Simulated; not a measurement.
Starting geometry of a relaxation: CH7Si2 (intended: SMILES [SiH3][CH][SiH3]), torsions set: Si1-C2-Si3-H8 = -60 deg, H4-Si1-C2-Si3 = 60 deg.

```xyz
10

Si     1.3071     0.9950     0.3858
C     -0.2721     0.4243    -0.4161
Si    -1.1913    -1.1781    -0.1970
H      2.3890     0.0646     0.0483
H      1.6696     2.3311    -0.1091
H      1.1466     1.0609     1.8387
H     -0.7367     1.1347    -1.0920
H     -0.3235    -2.2981    -0.5846
H     -2.3768    -1.2013    -1.0679
H     -1.6119    -1.3331     1.1940
```
Charge 0, spin multiplicity 2.

Task: Does this structure survive relaxation with PBE0/def2-TZVP, unrestricted, and what comes out?

Result: After 25 energy evaluations the energy has fallen by 0.072 eV and the intended bonds are there. The end point (C2v): minimum. The set torsions now read 1, 0°.

Final geometry:
Distances (Å): Si1–C2 1.846, Si1–H4 1.486, Si1–H5 1.490, Si1–H6 1.490, C2–Si3 1.846, C2–H7 1.091, Si3–H8 1.486, Si3–H9 1.490, Si3–H10 1.490; angles (°): C2–Si1–H4 110.6, C2–Si1–H5 110.4, C2–Si1–H6 110.4, H4–Si1–H5 108.9, H4–Si1–H6 108.9, H5–Si1–H6 107.5, Si1–C2–Si3 127.9, Si1–C2–H7 116.1, Si3–C2–H7 116.1, C2–Si3–H8 110.6, C2–Si3–H9 110.4, C2–Si3–H10 110.4, H8–Si3–H9 108.9, H8–Si3–H10 108.9, H9–Si3–H10 107.5.

At the end point <S²> = 0.75. Bonds are judged by distance (1.2 times the sum of covalent radii, 1.32 for bridging hydrogen, 1.5 where pieces are held stiffly; atoms across a flat four-ring of two O, N, S or halogen bridges, and doubly bridged s-block atoms, are not joined).
